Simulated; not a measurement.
Born–Oppenheimer molecular dynamics of C3H3BN2 (9 atoms, charge 0, multiplicity 1). It starts from a relaxed structure.

Theory: RKS PBE-D4/6-31G.

| Quantity | Value |
| --- | --- |
| ensemble | NVE (velocity Verlet) |
| time step | 1 fs |
| steps asked | 150 |
| starting velocities drawn for | 500 K |
| seed | 242320 |

First frame:

```xyz
9
Properties=species:S:1:pos:R:3
C -0.424 -0.603 0.968
B 0.147 0.142 -0.280
C 0.939 -0.586 -1.369
N 1.550 -1.182 -2.196
C -0.077 1.648 -0.457
N -0.268 2.816 -0.569
H -1.529 -0.498 0.983
H -0.168 -1.672 1.004
H -0.082 -0.111 1.900
```

Problem. What does the run give?

Solution. All steps were run.

```
steps done                                               : 150
time covered                                             : 150 fs
mean temperature over the second half                    : 248 K
spread of the potential energy over the second half      : 5.0 meV per atom
mean potential energy of the second half above the start : 25.6 meV per atom
```

The conserved energy stayed within 0.33 meV per atom of its start (net change 0.22 meV per atom), so the integration is sound. The temperature averaged 0.50 of the 500 K drawn at the start: a run that starts near a minimum puts about half its kinetic energy into the potential. A run of 0.15 ps of so small a system gives no equilibrium averages. Limits of this set-up: no polarisation functions.

Problem. What happens to the structure?

Solution. The same pairs are bonded in the first frame and the last. Pairs count as bonded within 1.25 times the sum of covalent radii (0.12 Å more for H–H). The details hang on the random start.

Problem. How do temperature and energy run in time?

Solution. 
```tsv
time (fs)	T (K)	potential energy less start (eV)	conserved less start (meV/atom)
0.0	500	0.000	0.00
5.0	358	0.130	0.12
10.0	186	0.286	0.20
15.0	145	0.323	0.20
20.0	170	0.301	0.28
25.0	287	0.195	0.25
30.0	329	0.157	0.24
35.0	290	0.192	0.23
40.0	222	0.253	0.19
45.0	131	0.336	0.17
50.0	168	0.302	0.18
55.0	308	0.175	0.14
60.0	328	0.157	0.15
65.0	235	0.242	0.27
70.0	179	0.293	0.32
75.0	209	0.266	0.29
80.0	271	0.209	0.25
85.0	294	0.188	0.18
90.0	277	0.203	0.11
95.0	298	0.184	0.10
100.0	325	0.160	0.11
105.0	277	0.204	0.16
110.0	238	0.239	0.26
115.0	259	0.221	0.24
120.0	197	0.277	0.29
125.0	157	0.313	0.32
130.0	186	0.286	0.25
135.0	266	0.213	0.16
140.0	315	0.168	0.10
145.0	194	0.278	0.19
150.0	162	0.308	0.22
```

Run time: 6.3 min on 1 thread of Arm Neoverse V1 (shared host), peak memory 0.11 GiB.
